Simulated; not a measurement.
All-electron atom: the curium ion Cm+ in [Rn] 5f8 7d1 (not the ground configuration).

Method: Dirac Kohn-Sham, PBE, spin-unpolarised, spherical densities, finite nucleus; open shells fill j = l - 1/2 first; Fermi nuclear charge, rms radius 5.8153 fm; computed with a radial shooting solver on a logarithmic mesh with Libxc functionals.

Energy parts (eV):
| part | energy |
|---|---|
| total | -852779.77 |
| kinetic | 1068296.44 |
| electron-nucleus | -2222401.54 |
| Hartree | 315425.51 |
| exchange-correlation | -14100.17 |

Orbitals (lengths in bohr, moments of r in powers of bohr; r(max) is where P^2 peaks; r(90%) holds 90 % of the orbital's charge):
orbital  occ.  eigenvalue (eV)    r(max)  r(90%)   <1/r>
1s1/2       2        -128366.4  0.007512  0.0238   132.4
2s1/2       2        -24376.72   0.04546  0.0840   33.81
2p1/2       2        -23571.18   0.03201  0.0724   33.83
2p3/2       4        -18832.08   0.04148  0.0868   23.94
3s1/2       2        -6243.057    0.1286   0.204   12.25
3p1/2       2        -5868.850    0.1186   0.196   12.17
3p3/2       4        -4764.745    0.1373   0.223   9.547
3d3/2       4        -4169.549    0.1052   0.199   9.451
3d5/2       6        -3951.056    0.1102   0.206   8.946
4s1/2       2        -1635.543    0.2856   0.428   5.255
4p1/2       2        -1463.262    0.2810   0.429   5.149
4p3/2       4        -1169.256    0.3167   0.482   4.251
4d3/2       4        -894.7297    0.3038   0.486   4.075
4d5/2       6        -841.4469    0.3138   0.502   3.898
4f5/2       6        -479.9791    0.2643   0.501   3.647
4f7/2       8        -465.5950    0.2686   0.509   3.580
5s1/2       2        -375.6599    0.5867   0.867   2.362
5p1/2       2        -306.3794    0.6008   0.904   2.251
5p3/2       4        -233.3309    0.6734    1.02   1.912
5d3/2       4        -131.5141    0.7197    1.15   1.691
5d5/2       6        -120.6443    0.7430    1.19   1.621
5f5/2       6         -13.1547    0.9191    2.06   1.072
5f7/2       2         -11.8524    0.9387    2.15   1.037
6s1/2       2         -61.8177     1.243    1.94  0.9830
6p1/2       2         -41.6815     1.353    2.20  0.8686
6p3/2       4         -30.3480     1.562    2.58  0.7231
7d3/2       1          -3.4669     7.358    11.0  0.1619
7d5/2       0          -3.3738     7.543    11.2  0.1600

The highest occupied level is 7d3/2 at -3.467 eV. The density falls to 0.001 e/bohr^3 at r = 3.69 bohr. The electron density at the nucleus is 8.671e+06 e/bohr^3. Summed over all electrons, <r^2> = 122.8 bohr^2, which gives a Langevin (diamagnetic) susceptibility term of -97.3 x 10^-6 cm^3/mol.

The calculation behind this took 0.31 s of wall time on one thread of Arm Neoverse N1. The host was shared, so the time is rough.
